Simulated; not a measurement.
Species: Ts. Configuration: [Rn] 5f14 6d9 7s2 7p6 (a chosen configuration; the ground configuration is not known). Method: scalar-relativistic Kohn-Sham, r2SCAN, spin-polarised, spherical densities, finite nucleus; open shells are filled with parallel spins first (spin-orbit coupling, left out, can overturn this in heavy ions); meta-GGA in the generalised Kohn-Sham scheme; Fermi nuclear charge, rms radius 6.13 fm (estimated from 0.836 A^(1/3) + 0.57 fm); computed with a radial shooting solver on a logarithmic mesh with Libxc functionals.

Normalised radial functions P(r) = r R(r), r in bohr:

```
   r/bohr * 7p down (the largest magnitude, 0.693, reaches the edge; | marks zero)
 0.002078                             *
 0.002439                             *
 0.002862                             |*
 0.003332                             |*
  0.00391                             |*
 0.004588                             |*
 0.005342                             |*
 0.006268                             |*
 0.007356                             | *
 0.008633                             | *
  0.01005                             | *
  0.01179                             |  *
  0.01384                             |  *
  0.01611                             |  *
  0.01891                             |   *
  0.02219                             |   *
  0.02604                             |  *
  0.03031                             |  *
  0.03557                             | *
  0.04174                             *
   0.0486                            *|
  0.05703                          *  |
  0.06692                         *   |
  0.07853                        *    |
  0.09143                         *   |
   0.1073                           * |
   0.1259                             |*
   0.1466                             |   *
    0.172                             |     *
   0.2019                             |     *
   0.2369                             |  *
   0.2758                            *|
   0.3236                       *     |
   0.3798                    *        |
   0.4421                     *       |
   0.5188                          *  |
   0.6088                             |    *
   0.7145                             |          *
   0.8318                             |             *
   0.9761                             |          *
    1.145                             |  *
    1.333                       *     |
    1.565             *               |
    1.836      *                      |
    2.155  *                          |
    2.509  *                          |
    2.944     *                       |
    3.455          *                  |
    4.022               *             |
     4.72                    *        |
    5.539                        *    |
      6.5                          *  |
    7.567                            *|
     8.88                             *
```

7p down: eigenvalue -7.282 eV, 5 radial nodes at r = 0.0425, 0.120, 0.265, 0.549, 1.21 bohr, <r> = 2.73 bohr, 90 % of the charge inside 4.03 bohr.

Timing: the calculation behind this took 0.36 s of wall time on one thread (processor not recorded).
